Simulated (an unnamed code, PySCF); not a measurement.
Stretching the Al1–H2 bond in AlClFH (SMILES [F][AlH][Cl]) (multiplicity 1 held, fragments rigid). Energies count from the point at 1.555 Å.
Geometry at that point (charge 0, multiplicity 1):
```xyz
4

Al    -0.5612     0.1772    -0.4707
H     -1.7558    -0.3699    -1.3032
F     -0.2159     1.7862    -0.4960
Cl     0.6468    -1.0594     0.6992
```

| level | energy at R = 4.977 Å (kcal/mol) | cost |
|---|---|---|
| R-HF/3-21G | 172.77 | - |
| R-HF/cc-pV(T+d)Z | 165.01 | - |
| R-r2SCAN/cc-pV(T+d)Z | 121.40 | ×2 |
| U-B3LYP/6-31G* | 86.55 | - |
| U-B3LYP/cc-pV(T+d)Z | 86.74 | - |
| R-wB97X-V/cc-pV(T+d)Z | 152.04 | ×2 |
| R-SCS-MP2/cc-pV(T+d)Z | 109.20 | - |
| U-SCS-MP2/cc-pV(T+d)Z | 87.79 | - |
| U-CCSD/cc-pV(T+d)Z | 87.96 | - |
| R-CCSD(T)/cc-pV(T+d)Z | 80.85 | ×5 |
| U-CCSD(T)/cc-pV(T+d)Z | 87.84 | - |
| SC-NEVPT2 on CASSCF(2,2)/cc-pV(T+d)Z | 82.92 | - |
| FIC-NEVPT4(SD) on CASSCF(2,2)/cc-pV(T+d)Z | 87.27 | - |
| FIC-MRCISD+Q on CASSCF(2,2)/cc-pV(T+d)Z | 87.79 | - |

The rows run from 80.85 (R-CCSD(T)/cc-pV(T+d)Z) to 172.77 kcal/mol (R-HF/3-21G). The low R-CCSD(T) value is a failure of the method and not the bond's true energy: on a closed-shell reference the perturbative triples overshoot as the bond breaks, and here it ends below U-CCSD(T) (87.84) and FIC-MRCISD+Q (87.79 kcal/mol).

Restricted levels (R-, RO-) in cc, def2 and unpolarised 6-31G sets keep to the state of the molecule at rest. Unrestricted levels (U-) break spin symmetry where that is lower. Active spaces are followed from a long bond inwards. Levels need not reach the same state.

Frozen-core correlation. Rows in 3-21G, 6-31G* carry no dispersion term and start afresh at each structure (6-31G* with six Cartesian d functions).

Doubts at one or more of the structures used: a restricted determinant that unrestricted orbitals would lower (R-HF/3-21G, R-HF/cc-pV(T+d)Z, R-r2SCAN/cc-pV(T+d)Z, R-wB97X-V/cc-pV(T+d)Z, R-SCS-MP2/cc-pV(T+d)Z, R-CCSD(T)/cc-pV(T+d)Z); a spin-contaminated determinant (U-B3LYP/6-31G*, U-B3LYP/cc-pV(T+d)Z, U-SCS-MP2/cc-pV(T+d)Z, U-CCSD/cc-pV(T+d)Z, U-CCSD(T)/cc-pV(T+d)Z); other coupled-cluster roots lie near (R-CCSD(T)/cc-pV(T+d)Z); T1 above 0.05 (R-CCSD(T)/cc-pV(T+d)Z).

Codes used: the unnamed code with Gaussian orbitals; PySCF for 3-21G rows, 6-31G* rows. Each number belongs to the level named beside it.

Costs are rough ratios of core time to R-PBE/cc-pV(T+d)Z (about 3 s over the structures, on one shared machine); a dash marks a level with no comparable run of its own.
